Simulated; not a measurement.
def2 core potentials replace the inner electrons of In.

Z-matrix (Å, degrees):
```
In
N 1 2.1138
H 2 1.0336 1 110.95
N 1 2.1138 2 111.08 3 -178.88
H 4 1.0336 1 110.95 2 178.88
N 1 2.1668 2 112.52 3 -51.70
H 6 1.0310 1 112.46 2 57.47
H 6 1.0310 7 105.28 1 -122.79
In 2 2.1676 3 109.21 1 128.08
H 9 1.7317 2 120.47 3 41.12
N 9 2.1400 10 123.66 2 -134.58
H 11 1.0343 9 107.81 10 -37.14
In 11 2.1400 12 107.81 9 136.23
H 13 1.7317 11 123.66 12 37.14
N 1 2.2784 2 108.03 3 62.82
H 15 1.0322 1 108.86 2 -63.45
H 15 1.0322 16 104.09 1 115.98
In 15 2.2170 16 109.12 17 116.39
H 18 1.7380 15 113.94 16 -56.57
N 18 2.1859 19 118.08 15 118.19
H 20 1.0326 18 109.30 19 -53.28
H 20 1.0329 21 103.34 18 -115.41
N 18 2.1859 19 118.08 15 -118.19
H 23 1.0326 18 109.30 19 53.28
H 23 1.0329 24 103.34 18 115.41
In 4 2.3444 5 104.12 1 117.43
H 26 1.7401 4 99.89 5 55.07
N 26 2.1367 27 124.58 4 -112.16
In 28 2.1367 26 119.36 27 174.23
H 29 1.7401 28 124.58 26 -174.23
N 26 2.1798 27 115.48 4 110.30
H 31 1.0341 26 107.98 27 -39.39
In 31 2.1428 32 108.89 26 135.95
H 33 1.7365 31 123.22 32 39.27
N 33 2.1428 34 123.22 6 110.20
H 35 1.0341 33 108.89 34 -39.27
In 28 2.1920 26 110.99 27 43.24
H 37 1.7494 28 111.21 26 -36.86
H 37 1.7494 38 129.03 11 -109.40
In 28 2.2901 26 105.01 27 -68.48
H 40 1.7532 28 104.42 26 -175.93
H 40 1.7532 41 126.81 28 120.91
N 40 2.2258 41 108.56 42 132.13
H 43 1.0371 40 101.79 41 -70.61
In 43 2.2046 44 103.12 40 -119.73
H 45 1.7505 43 111.09 44 70.67
H 45 1.7559 46 126.27 35 -117.86
In 43 2.2046 44 103.12 40 119.73
H 48 1.7505 43 111.09 44 -70.67
H 48 1.7559 49 126.27 31 117.86
```
Charge 0, spin multiplicity 1.

Q: Estimate the dipole moment, HOMO–LUMO gap, total energy, HOMO and vertical ionisation energy (Delta-SCF) that the program with PBE-D3(BJ)/def2-SVP returns for this input.

A: 
```yaml
dipole_moment: 22.35 D
HOMO–LUMO gap: 2.28 eV
total_energy: -2709.7308 Ha
HOMO: -5.03 eV
vertical ionisation energy (Delta-SCF): 6.80 eV
```
